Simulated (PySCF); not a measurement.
Isomers of CH7BN2. Isolated molecules, 0 K electronic values unless said otherwise. One relaxed conformer stands for each flexible species; it need not be the lowest. Strings in code marks are SMILES.

Calculation: PBE-D3(BJ)/def2-TZVP // B3LYP-D3(BJ)/def2-TZVP (PySCF). All candidates: neutral, multiplicity 1. Delta-SCF ions had no search for a lower state. 

```json
{
  "HOMO": "-5.44 eV",
  "HOMO–LUMO gap": "3.07 eV",
  "vertical ionisation energy (Delta-SCF)": "8.83 eV"
}
```

**Question.** Identify which member has these values.
A. `CNBN` (C–N–B–N torsion 180°)
B. `NBCN`
C. `BC(N)N`
D. `BNCN`

**Answer.** C, `BC(N)N`. The others give `NBCN`: -4.97 eV, 4.57 eV, 8.68 eV; `BNCN`: -5.83 eV, 5.08 eV, 9.34 eV; `CNBN` (C–N–B–N torsion 180°): -5.10 eV, 5.44 eV, 8.37 eV
